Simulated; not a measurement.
Reactions of CH$_{6}$OSi, SMILES `C[SiH2]O`.

Computed with an electronic-structure code on PBE0-D4/def2-TZVP structures; ΔE is electronic, products minus reactants. CCSD(T)/CBS adds triple-zeta CCSD(T) − MP2 to the extrapolated MP2 energy (def2 sets, frozen cores). This one scheme is used for every species. DFT in def2-TZVPP. B3LYP here is the variant with VWN-RPA as its local correlation; programs differ in this. Open shells (•) are unrestricted, without spin–orbit coupling. For Br, Ga, Ge outer-core shells are correlated without core-valence functions, which leaves a few kJ/mol of doubt a bond. Scalar relativity is left out up to krypton. One conformer a species, not always the lowest. Close contacts that the SMILES don't draw, and that count in the energies: Ga···O 2.24 Å in `O[SiH2][CH2][GaH2]`.

| reaction | HF/CBS(def2) (kcal/mol) | B3LYP-D4 (kcal/mol) | CCSD(T)/CBS(def2) (kcal/mol) |
| --- | --- | --- | --- |
| `C[SiH2]O` + `CCC1=NC1` → `O[SiH2]C1=NC1` + propane | 4.0 | 4.0 | 3.6 |
| `C[SiH2]O` + `[OH]`• → `C[SiH]O`• + H₂O | -9.3 | -26.4 | -27.8 |
| `C[SiH2]O` + `[SiH3]C[CH2][GaH2]` → `O[SiH2][CH2][GaH2]` + `CC[SiH3]` | -11.9 | -9.4 | -9.6 |
| `C[SiH2]O` + `[CH3][GeH]([CH3])[Br]` → `[CH3][Ge]([CH3])([CH3])[Br]` + silanol | 2.7 | 2.0 | 1.5 |
| `C[SiH2]O` + `N[Si](O)(O)O` → `C[SiH](O)[Si](O)(O)O` + NH₃ | 27.7 | 19.2 | 20.9 |
| `C[SiH2]O` + `CS[SiH](F)Cl` → `O[SiH2][SiH](F)Cl` + `CSC` | 30.7 | 29.7 | 31.2 |
| `C[SiH2]O` + `NCO[SiH](O)F` → `C[Si@H](O)O[Si@@H](O)F` + CH₃NH₂ | -47.4 | -46.8 | -48.2 |
| `C[SiH2]O` + `S=CCCS` → `C[SiH2]CC=S` + `OCS` | 34.9 | 30.9 | 33.3 |
| `C[SiH2]O` + `CO[SiH](O)O` → `CO[SiH](O)O[SiH2]O` + CH₄ | -35.4 | -33.8 | -32.9 |
| `C[SiH2]O` + `OBC(F)Cl` → `C[SiH](O)BO` + `FCCl` | 10.0 | 9.7 | 9.8 |

Largest T1 diagnostic: 0.015, for `C[SiH2]CC=S`.

Wall times of runs on species here (2 to 15 atoms): PBE0-D4/def2-TZVPP single point (31 runs), 0.2 to 11 s each on 2 to 4 threads, plus one NVIDIA H100 GPU for 4 of the runs; PBE0-D4/def2-TZVP vibrational analysis (23 runs), 0.8 s to 3.8 min each on 2 to 4 threads, plus one NVIDIA H100 GPU for 2 of the runs. They ran on various AMD EPYC, Arm Neoverse and Intel Xeon processors (where recorded). Some hosts and some GPUs were shared, so the times are rough. The program was a development build.
